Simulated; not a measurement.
Ra XLVII, configuration [Kr] 4d5 5s1 (not the ground configuration). All-electron calculation, scalar-relativistic Kohn-Sham, PBE, spin-polarised, spherical densities, finite nucleus; open shells are filled with parallel spins first (spin-orbit coupling, left out, can overturn this in heavy ions); Fermi nuclear charge, rms radius 5.7211 fm. Program: a radial shooting solver on a logarithmic mesh with Libxc functionals.

Normalised radial functions P(r) = r R(r), r in bohr:

```
   r/bohr * 3d down, o 5s up (the largest magnitude, 2.73, reaches the edge; | marks zero, & curves that meet)
0.0008358                             * o
0.0009424                             * o
 0.001071                             * o
 0.001217                             * o
 0.001384                             * o
 0.001572                             * o
 0.001787                             *  o
 0.002031                             *  o
 0.002309                             *  o
 0.002603                             *  o
 0.002958                             *  o
 0.003362                             *  o
 0.003821                             *   o
 0.004343                             *   o
 0.004936                             *   o
  0.00561                             *   o
 0.006377                             *   o
  0.00719                             *   o
 0.008171                             *  o
 0.009287                             *  o
  0.01056                             *  o
    0.012                             |*o
  0.01363                             |&
   0.0155                             |&
  0.01761                             o*
  0.01986                            o| *
  0.02257                          o  |  *
  0.02565                         o   |  *
  0.02916                        o    |    *
  0.03314                        o    |     *
  0.03766                       o     |       *
   0.0428                       o     |         *
  0.04865                        o    |           *
  0.05485                          o  |             *
  0.06234                            o|                *
  0.07085                             |o                  *
  0.08053                             |   o                  *
  0.09153                             |     o                  *
    0.104                             |       o                 *
   0.1182                             |       o                  *
   0.1344                             |      o                   *
   0.1515                             |   o                    *
   0.1722                             o                     *
   0.1957                        o    |                  *
   0.2224                    o        |              *
   0.2528                  o          |          *
   0.2873                   o         |      *
   0.3266                       o     |   *
   0.3712                             |o*
   0.4185                             |*      o
   0.4756                             |*            o
   0.5406                             *                o
   0.6144                             *               o
   0.6983                             *            o
   0.7936                             *        o
    0.902                             *    o
    1.025                             * o
    1.156                             *o
    1.314                             &
    1.493                             &
    1.697                             &
```

3d down: eigenvalue -5302.4 eV, 0 radial nodes, <r> = 0.144 bohr, 90 % of the charge inside 0.222 bohr. 5s up: eigenvalue -1741.6 eV, 4 radial nodes at r = 0.0166, 0.0673, 0.170, 0.364 bohr, <r> = 0.551 bohr, 90 % of the charge inside 0.765 bohr.

The run behind this took 0.18 s of wall time on one thread (processor not recorded).
